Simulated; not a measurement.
Species: Gd X. Configuration: [Kr] 4d10 4f5 5s2 5p2 (the NIST ground configuration). Method: Dirac Kohn-Sham, PBE, spin-unpolarised, spherical densities, finite nucleus; open shells fill j = l - 1/2 first; Fermi nuclear charge, rms radius 5.1569 fm; computed with a radial shooting solver on a logarithmic mesh with Libxc functionals.

Radial electron density D(r) = 4 pi r^2 rho(r):

```
   r/bohr * D(r) (the largest magnitude, 112, reaches the edge; | marks zero)
 0.001351 |  *
 0.001773 |    *
 0.002327 |       *
 0.003055 |          *
 0.004009 |               *
 0.005263 |                      *
 0.006908 |                             *
 0.009067 |                                   *
   0.0119 |                                         *
  0.01562 |                                          *
   0.0205 |                                        *
  0.02691 |                                     *
  0.03533 |                                      *
  0.04637 |                                              *
  0.06135 |                                                      *
  0.08053 |                                                    *
   0.1057 |                                           *
   0.1387 |                                          *
   0.1821 |                                                *
    0.239 |                                        *
   0.3138 |                       *
   0.4118 |                    *
   0.5406 |                       *
   0.7096 |               *
   0.9314 |       *
    1.222 |   *
    1.605 |*
    2.106 *
    2.765 *
    3.629 *
```

D(r) has 4 maxima, at r = 0.0153, 0.0675, 0.188, 0.515 bohr, and minima at 0.0294, 0.124, 0.371 bohr, inside which lie 2.01, 11.21, 29.31 electrons.

Time and hardware: the calculation behind this needed 0.2 s (wall time) on one thread (processor not recorded).
